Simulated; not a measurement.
Someone proposes this structure and relaxes it. Cl3Li3, start arrangement: ladder, atoms in the order Li-Cl-Li-Cl-Li-Cl.

```xyz
6

Li    -1.2055    -2.4109     0.0000
Cl     1.2055    -2.4109     0.0000
Li     1.2055     0.0000     0.0000
Cl    -1.2055     0.0000     0.0000
Li    -1.2055     2.4109     0.0000
Cl     1.2055     2.4109     0.0000
```
Charge 0, spin multiplicity 1.

Q: Where does a relaxation with PBE0-D3(BJ)/def2-TZVP, restricted as run take it?

A: After 12 energy evaluations the energy has fallen by 22.9 kcal/mol and the atoms rearrange to a network that is planar, 6 bonds (3 Cl with 2 neighbours, 3 Li with 2 neighbours). Against the start: No longer counted as bonds: Li3–Cl4 (2.41 → 4.28 Å). The end point (D3h): minimum.

Final geometry:
Bond lengths (Å): Li1–Cl2 2.172, Li1–Cl4 2.172, Cl2–Li3 2.172, Li3–Cl6 2.172, Cl4–Li5 2.172, Li5–Cl6 2.172; angles (°): Cl2–Li1–Cl4 140.4, Li1–Cl2–Li3 99.6, Cl2–Li3–Cl6 140.4, Li1–Cl4–Li5 99.6, Cl4–Li5–Cl6 140.4, Li3–Cl6–Li5 99.6.

Bonds are judged by distance (1.2 times the sum of covalent radii, 1.32 for bridging hydrogen, 1.5 where pieces are held stiffly; atoms across a flat four-ring of two O, N, S or halogen bridges, and doubly bridged s-block atoms, are not joined).
